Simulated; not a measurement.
CH₂GaNO (`O=C=[N][GaH2]`). Total charge 0; spin multiplicity 1.

```xyz
6

O     1.7782   -1.0491   -2.0419
C     1.0658   -0.6230   -1.2187
N     0.3399   -0.1873   -0.3790
Ga   -0.7895    0.4636    0.9047
H    -1.8281    1.5053    0.4029
H    -0.5662   -0.1095    2.3320
```

Question: What are the harmonic wavenumbers in cm⁻¹ at PBE0-D4/def2-TZVP (finite differences of forces, unscaled)? (Best estimate.)

Answer: The calculation gave: 51i, 47, 437, 536, 626, 628, 651, 738, 1485, 2031, 2035, 2397.

Question: Is this a minimum?

Answer: No: 1 imaginary mode, so it is a saddle point.

Wall times of runs on this molecule (6 atoms): PBE0-D4/def2-TZVP relaxation, 9 s; PBE0-D4/def2-TZVP vibrational analysis, 47 s. They ran on 4 threads of Arm Neoverse V1. The hosts were shared, and the program was a development build.
